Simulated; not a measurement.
Results of a calculation; reference values are marked as such.
These are the eigenvalues of the occupied orbitals of an atom or ion with whole-number occupations (eV). Level of theory: scalar-relativistic Kohn-Sham, PBE, spin-polarised, spherical densities, finite nucleus; Fermi nuclear charge, rms radius of each element as measured or else 0.836 A^(1/3) + 0.57 fm (a radial shooting solver on a logarithmic mesh with Libxc functionals).

orbital  eigenvalue
1s down   -142915.5
1s up     -142915.5
2s up     -27904.76
2s down   -27904.73
2p up     -22502.71
2p down   -22502.69
3s up     -7493.608
3s down   -7492.892
3p up     -6021.911
3p down   -6021.147
3d up     -4904.866
3d down   -4904.261
4s up     -2255.304
4s down   -2254.873
4p up     -1775.374
4p down   -1775.014
4d up     -1349.447
4d down   -1349.033
4f up     -919.7948
4f down   -919.1197
5s up     -780.1172
5s down   -777.9409
5p up     -622.6109
5p down   -619.9068
5d up     -470.8661
5d down   -467.8251
6s up     -354.8101
6s down   -352.1150
5f up     -323.0477

Which element is it, and in what charge state? The configuration may be excited. Open shells, if any, are filled with parallel spins first.

Answer. Z = 100, fermium, charge +17: Fm17+ in [Hg] 5f3. The list shows which subshells hold electrons but not how many an open one holds; the 1s level, -5252 hartree, gives Z - s = 102.5 by -(Z - s)^2/2, which with screening and relativity narrows Z to a few neighbours, and the depths of the outer levels then fix element, charge and occupations together.

Time and hardware: the run behind this took 0.32 s (wall time) on one thread (processor not recorded).
